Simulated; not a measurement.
Ionisation ladder of titanium, from Ti to Ti21+. Each ion is in the ground configuration listed by NIST, and IE = E(next ion) - E(this ion), with E = 0 for the bare nucleus. Calculated with a radial shooting solver on a logarithmic mesh with Libxc functionals: Dirac Kohn-Sham, PBE, spin-unpolarised, spherical densities, point nucleus; open shells are shared between the two j in proportion to 2j + 1.

| species | configuration | E (hartree) | IE, Delta-SCF (eV) | -e(HOMO) (eV) | HOMO | <r> HOMO (bohr) | IE, NIST (eV) | kind | error (eV) |
|---|---|---|---|---|---|---|---|---|---|
| Ti | [Ar] 3d2 4s2 | -853.57301 | 7.347 | 4.241 | 3d5/2 | 1.62 | 6.828 | exp. | +0.519 |
| Ti+ | [Ar] 3d2 4s1 | -853.30301 | 13.572 | 10.350 | 4s1/2 | 3.19 | 13.576 | exp. | -0.004 |
| Ti2+ | [Ar] 3d2 | -852.80425 | 26.947 | 19.660 | 3d5/2 | 1.43 | 27.492 | exp. | -0.544 |
| Ti3+ | [Ar] 3d1 | -851.81395 | 43.284 | 34.666 | 3d5/2 | 1.26 | 43.267 | exp. | +0.017 |
| Ti4+ | [Ar] | -850.22328 | 99.765 | 89.160 | 3p3/2 | 1.03 | 99.30 | exp. | +0.466 |
| Ti5+ | [Ne] 3s2 3p5 | -846.55699 | 121.16 | 110.04 | 3p3/2 | 0.997 | 119.53 | semi-emp. | +1.6 |
| Ti6+ | [Ne] 3s2 3p4 | -842.10440 | 143.51 | 131.90 | 3p3/2 | 0.968 | 140.7 | semi-emp. | +2.8 |
| Ti7+ | [Ne] 3s2 3p3 | -836.83046 | 166.73 | 154.68 | 3p3/2 | 0.941 | 170.5 | semi-emp. | -3.8 |
| Ti8+ | [Ne] 3s2 3p2 | -830.70314 | 190.73 | 178.29 | 3p3/2 | 0.917 | 192.1 | semi-emp. | -1.4 |
| Ti9+ | [Ne] 3s2 3p1 | -823.69383 | 215.39 | 202.62 | 3p3/2 | 0.894 | 215.9 | exp. | -0.5 |
| Ti10+ | [Ne] 3s2 | -815.77847 | 266.43 | 253.83 | 3s1/2 | 0.864 | 265.1 | semi-emp. | +1.4 |
| Ti11+ | [Ne] 3s1 | -805.98734 | 291.83 | 279.05 | 3s1/2 | 0.848 | 291.50 | semi-emp. | +0.3 |
| Ti12+ | [Ne] | -795.26284 | 791.35 | 750.34 | 2p3/2 | 0.285 | 787.67 | exp. | +3.7 |
| Ti13+ | [He] 2s2 2p5 | -766.18139 | 871.14 | 828.70 | 2p3/2 | 0.278 | 864 | semi-emp. | +7.1 |
| Ti14+ | [He] 2s2 2p4 | -734.16763 | 953.49 | 909.69 | 2p3/2 | 0.272 | 945 | semi-emp. | +9.0 |
| Ti15+ | [He] 2s2 2p3 | -699.12747 | 1038.2 | 993.16 | 2p3/2 | 0.266 | 1043 | semi-emp. | -4.3 |
| Ti16+ | [He] 2s2 2p2 | -660.97285 | 1125.2 | 1078.9 | 2p3/2 | 0.260 | 1130.2 | semi-emp. | -5.0 |
| Ti17+ | [He] 2s2 2p1 | -619.62413 | 1213.9 | 1166.7 | 2p3/2 | 0.255 | 1220.3 | semi-emp. | -6.4 |
| Ti18+ | [He] 2s2 | -575.01405 | 1348.8 | 1311.1 | 2s1/2 | 0.290 | 1346.3 | semi-emp. | +2.5 |
| Ti19+ | [He] 2s1 | -525.44579 | 1422.4 | 1386.2 | 2s1/2 | 0.287 | 1425.3 | theory | -2.8 |
| Ti20+ | [He] | -473.17328 | 6282.2 | 6116.8 | 1s1/2 | 0.0689 | 6249.0 | theory | +33.2 |
| Ti21+ | 1s1 | -242.30628 | 6593.5 | 6445.7 | 1s1/2 | 0.0679 | 6625.8 | theory | -32.3 |

Reference values: NIST Atomic Spectra Database (exp. = measured, semi-emp. = semi-empirical, theory = theoretical value adopted there). Errors are taken from the NIST values before rounding. The ionisation energy per charge of the ion left behind rises most, in proportion, at Ti20+ ([He]), from 71.120 to 299.15 eV. Against the entries that are not theoretical the mean signed error is +0.4 % and the largest +7.6 %. Spin polarisation and multiplet splitting are left out, so open shells lie too high by an amount that depends on their filling.

Beside tabulated values, note that spin-unpolarised runs miss the spin-polarisation part of the exchange energy of open shells.

Timing: 22 timed runs behind this took 0.02 to 0.11 s of wall time each (median 0.06 s), on one thread (processor not recorded).
